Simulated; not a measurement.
Results of a calculation; reference values are marked as such.
Species: Db III. Configuration: [Rn] 5f14 6d2 7s1. Code: a radial shooting solver on a logarithmic mesh with Libxc functionals. Model: scalar-relativistic Kohn-Sham, PBE, spin-polarised, spherical densities, finite nucleus; open shells are filled with parallel spins first (spin-orbit coupling, left out, can overturn this in heavy ions); Fermi nuclear charge, rms radius 5.96 fm (estimated from 0.836 A^(1/3) + 0.57 fm). Some entries of the table are withheld. Estimate them.

orbital  occ.  eigenvalue (eV)  <r> (bohr)
1s up       1        -161646.2     0.01105
1s down     1        -161646.2     0.01105
2s up       1        -31916.69     0.04635
2s down     1        -31916.64     0.04635
2p up       3        -25020.36     0.04520
2p down     3        -25020.31     0.04520
3s up       1        -8401.895      0.1202
3s down     1        -8401.882      0.1202
3p up       3        -6541.533      0.1279
3p down     3        -6541.520      0.1279
3d up       5        -5250.965      0.1173
3d down     5        -5250.936      0.1173
4s up       1        -2316.412      0.2572
4s down     1        -2316.373      0.2572
4p up       3        -1712.434      0.2835
4p down     3        -1712.396      0.2835
4d up       5        -1220.524      0.2927
4d down     5        -1220.480      0.2927
4f up       7        -739.5161      0.2805
4f down     7        -739.4759      0.2805
5s up       1        -568.2416      0.5155
5s down     1        -568.1563      0.5155
5p up       3        -371.5528      0.5894
5p down     3        -371.4809      0.5895
5d up       5        -198.7705      0.6747
5d down     5        -198.6930      0.6745
6s up       1        -101.5035       1.111
6s down     1        -100.9828       1.107
6p up       3         -54.7155       1.409
6p down     3         -53.5861       1.396
5f up       7         -41.1001         (1)
5f down     7         -40.8089         (2)
7s up       1         -21.4792       2.735
6d up       2         -19.4558       2.159
7s down     0         -19.2931       2.738
6d down     0         -17.4626       2.136
7p up       0         -13.2591       3.642

Answer. 
(1) 5f up <r> (bohr): 0.8998
(2) 5f down <r> (bohr): 0.8933

The run behind this took 0.33 s of wall time on one thread (processor not recorded).
